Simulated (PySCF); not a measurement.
# Ionisation energy of Po⁺ by level of theory

Po⁺ [Xe] 4f14 5d10 6s2 6p3 (4S) → Po²⁺ [Xe] 4f14 5d10 6s2 6p2 (3P), as a difference of total energies. Calculation: PySCF 2.14, in def2-SVP with the def2 core potential (60 electrons) (4s4p2d, 26 functions); a scalar-relativistic core potential. Correlated levels: valence: 5s2 5p6 5d10 frozen. The calculations carry no spin-orbit coupling.

| method | ionisation energy (eV) |
| --- | --- |
| UHF | 17.470 |
| MN15 | 18.004 |
| B3LYP | 17.867 |
| MP2 (valence) | 17.714 |
| SCS-MP2 (valence) | 17.629 |
| CCSD (valence) | 17.708 |
| CCSD(T) (valence) | 17.711 |

Task: How much does correlation contribute at CCSD(T) (valence)?

Result: 17.711 − (17.470) = 0.241 eV, measured against UHF.

Spin-orbit coupling is strong in these open shells (close to jj coupling). The scalar numbers leave it out and a first-order estimate fails, so it can dominate the gap to the real levels.

Errors of the correlated levels include the incompleteness of this basis and the frozen core.

For comparison: 19.3 ± 1.7 eV (semi-empirical (NIST evaluation); NIST Atomic Spectra Database, ionization energies).
